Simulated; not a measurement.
Coulomb parameter of the 5f shell of the mendelevium ion Md2+ in the model configuration [Rn] 5f12 7s1, as a second difference U = [E(n + 0.5) + E(n - 0.5) - 2 E(n)] / (0.5)^2 with all orbitals relaxed. "Bare": the charge of the atom changes with n. "Screened": the 7s shell takes up the change at fixed total charge, which measures U(5f,5f) + U(7s,7s) - 2 U(5f,7s). Calculated with a radial shooting solver on a logarithmic mesh with Libxc functionals: scalar-relativistic Kohn-Sham, LDA (Slater exchange, Perdew-Wang correlation), spin-unpolarised, spherical densities, point nucleus.

case,configuration,E - E(n) (eV)
start,[Rn] 5f12 7s1,0.000
bare +0.5,[Rn] 5f12.5 7s1,-11.622
bare -0.5,[Rn] 5f11.5 7s1,15.453
screened +0.5,[Rn] 5f12.5 7s0.5,-3.835
screened -0.5,[Rn] 5f11.5 7s1.5,5.021

U(bare) = 15.326 eV, U(screened by 7s) = 4.741 eV, against the Slater integral F0(5f,5f) = 23.904 eV with frozen orbitals.

Time and hardware: 5 timed runs behind this needed 0.16 to 0.18 s of wall time each (median 0.16 s), on one thread (processor not recorded).
